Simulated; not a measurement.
The same ligand exchange along the group F, Cl, Br.

Calculated with an electronic-structure code (gas phase, PBE0-D4/def2-TZVP geometries, no zero-point term in ΔE). CCSD(T)/CBS adds triple-zeta CCSD(T) − MP2 to the extrapolated MP2 energy (def2 sets, frozen cores). This one scheme is used for every species. Functionals use def2-TZVPP. For Br outer-core shells are correlated without core-valence functions, which leaves a few kJ/mol of doubt a bond. Scalar relativity is left out up to krypton. One conformer a species, not always the lowest.

| reaction | B2PLYP (kJ/mol) | MP2/CBS(def2) (kJ/mol) | RPA@PBE/def2-TZVPP (kJ/mol) | revPBE-D4 (kJ/mol) |
| --- | --- | --- | --- | --- |
| `NBF` + `N=CO` → `N=COBN` + H–F | 39 | 26 | 33 | 32 |
| `NBCl` + `N=CO` → `N=COBN` + HCl | -11 | -10 | -15 | -6 |
| `NBBr` + `N=CO` → `N=COBN` + HBr | -20 | -13 | -21 | -15 |

(1) Give the CCSD(T)/CBS values in the same order. (Estimate.)

Largest T1 diagnostic: 0.014, for `N=COBN`.

Results:

(1) Computed: 28, -14, -19 kJ/mol.

Wall times of runs on species here (2 to 10 atoms): revPBE-D4/def2-TZVPP single point (8 runs), 0.15 to 3 s each; PBE0-D4/def2-TZVP vibrational analysis (8 runs), 1.2 s to 3 min each. They ran on 2 threads of various AMD EPYC and Arm Neoverse processors (where recorded). Some hosts were shared, and the program was a development build.
